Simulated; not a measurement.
Isolated molecules relaxed with PBE0-D4/def2-TZVP; ΔE leaves out vibrations. CCSD(T)/CBS is the MP2 limit (def2-TZVPP, def2-QZVPP) plus CCSD(T) − MP2 in def2-TZVPP, frozen cores. Functionals use def2-TZVPP. B3LYP here is the variant with VWN-RPA as its local correlation; programs differ in this. One conformer a species, not always the lowest.

`[SiH3][SiH]1CBC1` + `[OH][Al]([Cl])[Cl]` → `[SiH3][O][Al]([Cl])[Cl]` + `B1C[SiH2]C1`  (cleavage of the Si–Si bond)

```tsv
level	ΔE (kJ/mol)	difference from CCSD(T)/CBS
PBE-D4	-74.5	28.6
r2SCAN-D4	-96.1	7.0
PBE0-D4	-85.2	17.9
B3LYP-D4	-103.0	0.1
ωB97X-V	-102.4	0.7
ωB97M-V	-106.0	-2.9
B2PLYP	-109.6	-6.5
PBE	-77.4	25.7
r2SCAN	-96.9	6.2
PBE0	-87.8	15.3
B3LYP	-107.5	-4.4
HF/def2-TZVPP	-139.3	-36.2
MP2/def2-TZVPP	-108.3	-5.2
SCS-MP2/def2-TZVPP	-115.2	-12.1
CCSD/def2-TZVPP	-109.0	-5.9
CCSD(T)/def2-TZVPP	-103.3	-0.2
HF/def2-QZVPP	-142.1	-39.0
MP2/def2-QZVPP	-109.1	-6.0
SCS-MP2/def2-QZVPP	-115.9	-12.8
HF/CBS(def2)	-142.4	-39.3
MP2/CBS(def2)	-108.1	-5.0
CCSD/CBS(def2)	-108.8	-5.7
CCSD(T)/CBS	-103.1	0
```

Largest T1 diagnostic among the species: 0.013.

From PBE to PBE0 (25 % exact exchange), in def2-TZVPP and without D4, ΔE moves by −10.5 kJ/mol. The D4 term adds +4.5 kJ/mol with B3LYP and +2.6 kJ/mol with PBE0; it sums over pairs of atoms, weighted by their polarisabilities, and B3LYP, whose exchange is more repulsive, gets the larger term.

CCSD(T)/CBS has its own doubt, a few kJ/mol and more with outer-core shells, so smaller differences from it don't rank the levels.

Wall times of runs on species here (5 to 14 atoms): PBE-D4/def2-TZVPP single point (4 runs), 1.6 to 4.6 s each on 2 to 4 threads; CCSD(T)/def2-TZVPP single point (4 runs), 2.5 s to 17 min each on 2 to 4 threads, plus one NVIDIA H100 GPU for one of the runs. They ran on AMD EPYC 7R13 or Arm Neoverse V1. The hosts and some GPUs were shared with other jobs. The program was a development build.
